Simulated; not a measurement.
Fr III, configuration [Hg] 6p5.

Method: scalar-relativistic Kohn-Sham, PBE, spin-unpolarised, spherical densities, point nucleus; computed with a radial shooting solver on a logarithmic mesh with Libxc functionals.

Energy parts (eV):
total: -660084.06
kinetic: 760638.11
electron-nucleus: -1657376.38
Hartree: 248284.18
exchange-correlation: -11629.96

Orbitals (lengths in bohr, moments of r in powers of bohr):
| orbital | occ. | eigenvalue (eV) | <1/r> |
|---|---|---|---|
| 1s | 2 | -101436.7 | 111.6 |
| 2s | 2 | -18569.67 | 26.25 |
| 2p | 6 | -15691.76 | 22.50 |
| 3s | 2 | -4592.855 | 9.709 |
| 3p | 6 | -3782.167 | 8.639 |
| 3d | 10 | -3020.052 | 8.064 |
| 4s | 2 | -1123.552 | 4.211 |
| 4p | 6 | -858.3362 | 3.747 |
| 4d | 10 | -571.6411 | 3.380 |
| 4f | 14 | -260.4411 | 3.019 |
| 5s | 2 | -237.9812 | 1.842 |
| 5p | 6 | -159.7160 | 1.589 |
| 5d | 10 | -73.7166 | 1.274 |
| 6s | 2 | -43.8653 | 0.7493 |
| 6p | 5 | -26.8138 | 0.5937 |
| 7s | 0 | -12.1515 | 0.3121 |
| 5f | 0 | -6.9833 | 0.4922 |

The highest occupied level is 6p at -26.814 eV. For comparison, the ionisation energy in NIST's Atomic Spectra Database is 34 eV (semi-empirical). In exact Kohn-Sham theory the highest level is minus the ionisation energy, but local and semilocal functionals leave it too shallow, through self-interaction and a potential that decays too fast; potentials with the right tail come closer. Summed over all electrons, <r^2> = 57.03 bohr^2, which gives a Langevin (diamagnetic) susceptibility term of -45.2 x 10^-6 cm^3/mol.

Beside tabulated values, note that spin-unpolarised runs miss the spin-polarisation part of the exchange energy of open shells, and scalar-relativistic runs lack spin-orbit coupling.

Time and hardware: the run behind this took 0.2 s of wall time on one thread (processor not recorded).
